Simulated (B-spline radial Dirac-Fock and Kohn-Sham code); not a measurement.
**Form factor and incoherent scattering function of Mo³⁺**

System: the Mo³⁺ ion, configuration [Kr] 4d3.

These are calculated numbers from a radial atomic solver; the model is Dirac-Fock orbitals of the configuration average with a finite nucleus. f₀ is the Fourier transform of the spherical electron density, S the Waller-Hartree incoherent function, and s = sin θ/λ. The electron scattering factor follows from the Mott-Bethe formula f_e = 0.023934 Å⁻¹·(Z − f₀)/s².

```csv
s (Å⁻¹),f₀,S,f_e (Å),tabulated f₀
0,39.000,0.000,–,39.000
0.06,38.331,0.720,24.396,38.323
0.07,38.097,0.963,19.065,38.087
0.09,37.538,1.527,13.184,37.524
0.1,37.217,1.840,11.447,37.201
0.12,36.504,2.513,9.135,36.483
0.15,35.290,3.589,7.138,35.266
0.18,33.959,4.688,5.940,33.935
0.21,32.570,5.768,5.118,32.550
0.25,30.710,7.148,4.323,30.701
0.31,28.070,9.083,3.469,28.077
0.37,25.741,10.881,2.843,25.751
0.44,23.457,12.816,2.292,23.461
0.53,21.103,15.011,1.780,21.097
0.63,19.003,17.051,1.387,18.988
0.76,16.684,19.216,1.049,16.652
0.91,14.284,21.324,0.801,14.238
1.09,11.745,23.530,0.609,11.720
1.3,9.402,25.733,0.462,9.419
1.56,7.467,27.961,0.340,7.498
1.88,6.138,30.064,0.243,6.141
2.25,5.278,31.853,0.174,5.250
2.7,4.488,33.442,0.123,4.463
```

Tabulated f₀: the analytical fit of Waasmaier and Kirfel, Acta Cryst. A51, 416 (1995). These are calculations too.

f₀ starts at the number of electrons, 39, and has fallen to half at s ≈ 0.61 Å⁻¹. The sum of ⟨r²⟩ over the electrons is 25.86 bohr². For an ion f_e diverges as s goes to zero, because of the net charge.
